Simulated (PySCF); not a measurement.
Species: C4H12GeSi.
SMILES: `[CH]1(CC1)[GeH2][CH2][SiH3]`

Jobs on this species (18 atoms, 82 electrons) with PySCF (density fitting). Hardware of each: an Arm Neoverse V1 with one thread, on a shared host. Times come from a shared host and carry two figures at best. Peak memory is the resident size of the whole Python process, interpreter and libraries included.

```csv
level and settings,work,basis functions,SCF cycles,wall time,peak memory
"OLYP/6-31G, IEF-PCM chloroform, damping 0.1 at the start, DIIS from the seventh cycle","shieldings, ring-centre shieldings, charges and field gradients",100,?,?,?
"X3LYP/6-31G*, damping 0.2 at the start, DIIS from the seventh cycle","shieldings, ring-centre shieldings",130,?,?,?
"PBE0/6-31G*, IEF-PCM dichloromethane","shieldings, ring-centre shieldings",130,?,?,?
"PBE0/pcSseg-1, energy threshold 1e-07 Eh, fitting basis def2-universal-jkfit","shieldings, ring-centre shieldings, charges and field gradients",193,8,26 s,0.96 GiB
"BLYP/pcSseg-1, IEF-PCM methanol, fitting basis def2-universal-jkfit","shieldings, ring-centre shieldings, charges and field gradients",193,11,26 s,0.91 GiB
```

**Question.** Fill in the missing figures.

**Answer.** 
- OLYP/6-31G, IEF-PCM chloroform, damping 0.1 at the start, DIIS from the seventh cycle; shieldings, ring-centre shieldings, charges and field gradients: 16 s, 0.79 GiB, 17 SCF cycles
- X3LYP/6-31G*, damping 0.2 at the start, DIIS from the seventh cycle; shieldings, ring-centre shieldings: 20 s, 0.71 GiB, 14 SCF cycles
- PBE0/6-31G*, IEF-PCM dichloromethane; shieldings, ring-centre shieldings: 16 s, 0.98 GiB, 10 SCF cycles

**Question.** What do all jobs in the table cost together?

**Answer.** About 1.7 min; the longest takes about 25 % of that, and about 1.6 times as long as the shortest.
